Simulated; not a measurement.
Starting geometry of a relaxation: C2H8F2Si2 (intended: SMILES C[Si](C)(F)[SiH2]F), force-field geometry of the drawing.

```xyz
14

C     -1.1291     1.4531     0.0379
Si    -0.0475     0.0478    -0.5440
C     -0.8873    -1.5784    -0.1787
F      0.2136     0.1873    -2.2038
Si     1.9089     0.1273     0.5277
F      2.8853    -1.1445     0.0063
H     -0.6278     2.4189    -0.1779
H     -2.1024     1.4144    -0.4927
H     -1.2992     1.3605     1.1303
H     -0.2425    -2.4127    -0.5234
H     -1.0572    -1.6692     0.9138
H     -1.8606    -1.6190    -0.7094
H      2.5712     1.4080     0.2398
H      1.6745     0.0066     1.9741
```
Charge 0, spin multiplicity 1.

Question: What does the optimisation end at, by PBE0/def2-TZVP, restricted?

Answer: After 11 energy evaluations the energy has fallen by 32.28 kJ/mol and the intended bonds are there. The end point (C1): minimum.

Final geometry:
```xyz
14

C     -1.1765     1.4549     0.0543
Si    -0.1005     0.0439    -0.5156
C     -0.9147    -1.6091    -0.2499
F      0.1425     0.2236    -2.1007
Si     2.0060     0.1464     0.5398
F      2.8526    -1.1860     0.2234
H     -0.7099     2.4217    -0.1484
H     -2.1401     1.4299    -0.4623
H     -1.3682     1.3896     1.1289
H     -0.2803    -2.4229    -0.6079
H     -1.1121    -1.7771     0.8125
H     -1.8678    -1.6566    -0.7839
H      2.8145     1.3112     0.0901
H      1.8544     0.2306     2.0196
```

Another start of this set ends 0.90 kJ/mol lower at this level (same bonds; that end against this one: another conformation, C–Si–Si–F torsions 63° against 46/171°; Cs). Bonds are judged by distance (1.2 times the sum of covalent radii, 1.32 for bridging hydrogen, 1.5 where pieces are held stiffly; atoms across a flat four-ring of two O, N, S or halogen bridges, and doubly bridged s-block atoms, are not joined).
